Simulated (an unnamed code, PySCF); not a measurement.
C₃H₇BeBr, SMILES C[CH](C)[Be][Br]. Atoms are numbered in the order given.

```xyz
12

Be    -0.3064     0.0334    -0.0933
Br     1.1215     0.8022     1.0204
C     -1.5251    -0.6281    -1.0544
C     -1.8479    -2.0870    -0.6772
C     -1.2173    -0.5057    -2.5595
H     -2.4337    -0.0239    -0.8514
H     -2.6813    -2.4833    -1.2852
H     -0.9826    -2.7505    -0.8493
H     -2.1362    -2.1927     0.3821
H     -1.0477     0.5391    -2.8697
H     -2.0488    -0.8989    -3.1722
H     -0.3162    -1.0802    -2.8367
```
Charge 0, spin multiplicity 1.

Geometry: ωB97X-D3(BJ)/def2-SVP. The structure was generated by enumeration; whether it is a known compound was not checked. Other conformers were not sampled.

Two levels are set side by side: PBE-D3(BJ)/def2-SVP (unnamed code) and ωB97X-D3(BJ)/def2-SVP (PySCF). Each level has its own optimised geometry; the coordinates shown are those of the second. Frequencies come from the Hessian of PySCF at each geometry. Differences are taken from unrounded values.

| quantity | ωB97X-D3(BJ) | PBE-D3(BJ) | PBE-D3(BJ) minus ωB97X-D3(BJ) |
|---|---|---|---|
| mean bond length (Å) | 1.316 | 1.322 | 0.006 |
| bond Be1–Br2 (Å) | 1.967 | 1.974 | 0.007 |
| bond Be1–C3 (Å) | 1.687 | 1.689 | 0.002 |
| bond C3–C4 (Å) | 1.541 | 1.543 | 0.002 |
| bond C3–C5 (Å) | 1.541 | 1.543 | 0.002 |
| bond C3–H6 (Å) | 1.110 | 1.119 | 0.009 |
| bond C4–H7 (Å) | 1.105 | 1.114 | 0.009 |
| bond C4–H8 (Å) | 1.104 | 1.111 | 0.007 |
| bond C4–H9 (Å) | 1.103 | 1.110 | 0.007 |
| bond C5–H10 (Å) | 1.103 | 1.110 | 0.007 |
| bond C5–H11 (Å) | 1.105 | 1.114 | 0.009 |
| bond C5–H12 (Å) | 1.104 | 1.111 | 0.007 |
| highest harmonic wavenumber (cm⁻¹) | 3136 | 3040 | -96 |
| mean harmonic wavenumber (cm⁻¹) | 1408 | 1355 | -53 |
| zero-point energy (kcal/mol) | 60.40 | 58.13 | -2.27 |

GGA bonds tend to be longer and softer than those of functionals with exact exchange. Differences between two approximate levels are no errors against the true value.
